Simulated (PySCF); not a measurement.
Several orderings of computed values.

Species are written as SMILES; each is one conformer at its optimised geometry, gas phase, non-relativistic unless stated; the electronic structure was computed with PySCF and density fitting.

Dipoles, sizes and rotational constants follow the conformer. The torsions of the flexible species, by atom-mapped SMILES:
- `[CH3:1][Si@H:2]1[CH2:3][Si@H:4]([NH:5][CH:6]=[O:7])[CH2:8]1`: C3–Si4–N5–C6 -171°, Si4–N5–C6–O7 0°
- `[CH3:1][CH2:2][c:3]1[cH:4][c:5]([S:6][CH3:7])[cH:8][cH:9][p:10]1`: C1–C2–C3–C4 -80°, C4–C5–S6–C7 10°
- `[CH3:1][c:2]1[p:3][cH:4][o:5][c:6]1[CH:7]([CH3:8])[CH3:9]`: O5–C6–C7–C8 61°
- `[N:1]#[C:2][CH2:3][SiH2:4][CH2:5][SiH2:6][C:7]([Cl:8])([Cl:9])[Cl:10]`: C2–C3–Si4–C5 -56°, C3–Si4–C5–Si6 171°, Si4–C5–Si6–C7 176°, C5–Si6–C7–Cl8 -59°
- `[CH3:1][c:2]1[s:3][c:4]([C:5](=[O:6])[Cl:7])[c:8]([CH3:9])[c:10]1[CH3:11]`: S3–C4–C5–O6 179°
- `[CH3:1][C:2]([CH3:3])([CH3:4])[c:5]1[cH:6][p:7][cH:8][o:9]1`: C1–C2–C5–C6 -2°
- `[CH2:1]=[CH:2]/[CH:3]=[C:4](/[C:5]#[N:6])[NH:7][CH:8]=[O:9]`: C1–C2–C3–C4 180°, C3–C4–N7–C8 180°, C4–N7–C8–O9 0°
- `[CH3:1][P@H:2](=[S:3])[CH2:4][c:5]1[cH:6][cH:7][cH:8][cH:9][cH:10]1`: C1–P2–C4–C5 -58°, P2–C4–C5–C6 -76°
- `[CH3:1][C@@H:2]([C:3]#[N:4])[O:5][SiH2:6][CH2:7][SiH3:8]`: C1–C2–O5–Si6 86°, C2–O5–Si6–C7 173°, O5–Si6–C7–Si8 -57°
- `[CH3:1][O:2][c:3]1[cH:4][n:5][n:6][n:7]1[CH:8]([CH3:9])[CH3:10]`: C1–O2–C3–C4 0°, N6–N7–C8–C9 61°
- `[CH3:1][CH2:2][CH2:3][C@@H:4]1[CH2:5][CH2:6][S:7]1`: C1–C2–C3–C4 -176°, C2–C3–C4–C5 173°

The conformers of `N#C[C@]1(F)CCCCS1` aren't listed.

(1) Rank by HOMO energy, highest first (PBE0/pcSseg-1 at GFN2-xTB geometries).
A. `N#C[C@]1(F)CCCCS1`
B. `CCc1cc(SC)ccp1`
C. `N#CC[SiH2]C[SiH2]C(Cl)(Cl)Cl`
D. `C[Si@H]1C[Si@H](NC=O)C1`
E. `Cc1pcoc1C(C)C`

(2) By how much do the two ends of that ranking differ?

(3) Rank by dipole moment, highest first (PBE0/pcSseg-1 at GFN2-xTB geometries).
A. `CC(C)(C)c1cpco1`
B. `C(=O)(c1sc(C)c(C)c1C)Cl`
C. `C[P@H](=S)CC1=CC=CC=C1`
D. `C=C/C=C(/C#N)NC=O`
E. `C[P@]1(=O)C=C[C@H](C=C1)C`

(4) By how much do the two ends of that ranking differ?

(5) Rank by HOMO–LUMO gap, lowest first (PBE0/pcSseg-1 at GFN2-xTB geometries).
A. `CC(c1cpco1)(C)C`
B. `[SiH2](C[SiH2]CC#N)C(Cl)(Cl)Cl`
C. `F[C@@]1(SCCCC1)C#N`
D. `C[Si@H]1C[Si@H](NC=O)C1`

(6) Give the two extremes of that set in kcal/mol.

(7) Rank by smallest rotational constant, highest first (GFN2-xTB).
A. `n1nn(c(c1)OC)C(C)C`
B. `CCC[C@@H]1CCS1`
C. `C[C@@H](C#N)O[SiH2]C[SiH3]`
D. `[Si@H]1(C)C[Si@@H](C1)NC=O`

(8) Give the two extremes of that set in cm⁻¹.

Results:

(1) B (-6.11 eV), E (-6.49 eV), A (-7.28 eV), D (-7.55 eV), C (-8.50 eV).

(2) By 2.39 eV, between `CCc1cc(SC)ccp1` and `N#CC[SiH2]C[SiH2]C(Cl)(Cl)Cl`.

(3) D (7.22 D), B (5.61 D), E (5.17 D), C (4.99 D), A (1.87 D).

(4) By 5.35 D, between `C=C/C=C(/C#N)NC=O` and `CC(C)(C)c1cpco1`.

(5) A (5.92 eV), C (6.99 eV), B (7.54 eV), D (7.79 eV).

(6) `CC(C)(C)c1cpco1`: 136 kcal/mol; `C[Si@H]1C[Si@H](NC=O)C1`: 180 kcal/mol.

(7) B (1.039 GHz), A (0.834 GHz), D (0.695 GHz), C (0.598 GHz).

(8) `C[C@@H](C#N)O[SiH2]C[SiH3]`: 0.0199 cm⁻¹; `CCC[C@@H]1CCS1`: 0.0347 cm⁻¹.

Run times: 13 timed runs behind this (PBE0/pcSseg-1 NMR shielding; inputs of 15 to 21 atoms) needed 24 s to 2.3 min of wall time each (median 48 s), on one thread of various Arm Neoverse and Intel Xeon processors (where recorded). Some hosts were shared with other jobs.
